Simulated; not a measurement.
A geometry optimisation was started from the structure below. Ge2H6Si2, drawn as [SiH2]=[Ge]1[SiH2][GeH2]1.

```xyz
10

Si     2.7607    -0.1958     0.1288
Si    -1.2686     1.1289    -0.0527
Ge    -1.5505    -1.1586     0.1235
Ge     0.5745    -0.1191    -0.2027
H      3.2947     1.0605     0.6726
H      3.4890    -0.8321    -0.9838
H     -1.8628     1.7778    -1.2532
H     -1.3806     1.9530     1.1593
H     -2.1835    -1.8436    -1.0986
H     -1.8729    -1.7709     1.5069
```
Charge 0, spin multiplicity 1.

Problem. Where does a relaxation with PBE0/def2-TZVP, restricted as run take it?

Solution. After 38 energy evaluations the energy has fallen by 160.6 kJ/mol and it rearranges. Against the intended bonding: Newly counted as bonds: Si1–Ge3 (4.42 → 2.45 Å). The end point (Cs): minimum.

Final geometry:
```xyz
10

Si     1.7393    -0.4637    -0.0839
Si    -1.0385     1.4421    -0.2980
Ge    -0.6509    -0.9346     0.1430
Ge     0.5793     0.6408    -1.8188
H      2.1296     0.0139     1.2718
H      2.6446    -1.5584    -0.5177
H     -2.3320     1.8554    -0.9000
H     -0.8749     2.0729     1.0412
H     -1.3993    -2.0985    -0.5105
H     -0.7973    -0.9697     1.6731
```

Bonds are judged by distance (1.2 times the sum of covalent radii, 1.32 for bridging hydrogen, 1.5 where pieces are held stiffly; atoms across a flat four-ring of two O, N, S or halogen bridges, and doubly bridged s-block atoms, are not joined).
